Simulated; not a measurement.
F$_{3}$Fe, charge +1, triplet (typed; the unrestricted solution is spin-contaminated), geometry from GFN2-xTB of the parent state (such geometries of metal compounds can be far from the true shape) (a state made from the parent by changing its charge; the spin is typed, not shown lowest); HF/STO-3G run with an electronic-structure code.

The program was given this input:
Input:
```yaml
crystal:
  periodic: [false, false, false]
  atoms:
    - {symbol: Fe, position_ang: [0.08472023, -0.13889331, -0.36181054]}
    - {symbol: F, position_ang: [-1.48361108, -0.75442295, 0.36107140]}
    - {symbol: F, position_ang: [-0.08592716, 1.68288156, -0.24729449]}
    - {symbol: F, position_ang: [1.32479091, -0.52721126, 0.93145355]}
basis:
  gaussian:
    orbitals: STO-3G
hamiltonian:
  xc: hf
total_charge: 1
magnetization: {spin_polarized: true, initial_magnetization: 2}
```

### Question
What does the program print? Leave out banner, timings and long lists.

### Answer

```
Functional definition: HF
466 factors; integrals over basis functions are off by at most 4.7e-4 eV
mean field evaluation 1: about -41891.0682 eV, gradient 6.5e1 eV
mean field evaluation 2: about -41891.3421 eV, gradient 6.5e1 eV
mean field evaluation 4: about -41968.1429 eV, gradient 2.1e1 eV
mean field evaluation 8: about -41972.6324 eV, gradient 7.5e0 eV
mean field evaluation 16: about -41975.9460 eV, gradient 5.1e0 eV
mean field evaluation 32: about -41979.9064 eV, gradient 2.5e-5 eV
mean field evaluation 64: about -41946.9226 eV, gradient 2.1e1 eV
mean field evaluation 96: about -41976.0931 eV, gradient 3.2e0 eV
mean field evaluation 128: about -41983.0733 eV, gradient 2.8e-4 eV
mean field evaluation 160: about -41979.1078 eV, gradient 1.6e0 eV
mean field evaluation 192: about -41979.2547 eV, gradient 4.5e-1 eV
mean field evaluation 224: about -41982.8616 eV, gradient 2.6e-1 eV
mean field evaluation 256: about -41983.0013 eV, gradient 2.0e-1 eV
mean field evaluation 288: about -41982.0922 eV, gradient 9.9e-1 eV
mean field evaluation 320: about -41982.8320 eV, gradient 1.2e-1 eV
mean field evaluation 352: about -41977.6498 eV, gradient 3.1e0 eV
mean field evaluation 384: about -41974.3084 eV, gradient 5.8e0 eV
mean field evaluation 416: about -41973.2105 eV, gradient 4.2e0 eV
mean field evaluation 448: about -41977.8917 eV, gradient 2.0e-1 eV
mean field -41983.07334365 eV, -1542.8494882300 hartree, gradient 4.3e-6 eV, S^2 5.022641; 9 other end points of the search recorded, 0 dependent functions left out
reference -41983.07334365 eV, -1542.8494882300 hartree; 27, 25 occupied and 6, 8 virtual orbitals, 466 factors
Total energy: -41983.07334365 eV, -1542.8494882300 hartree
```
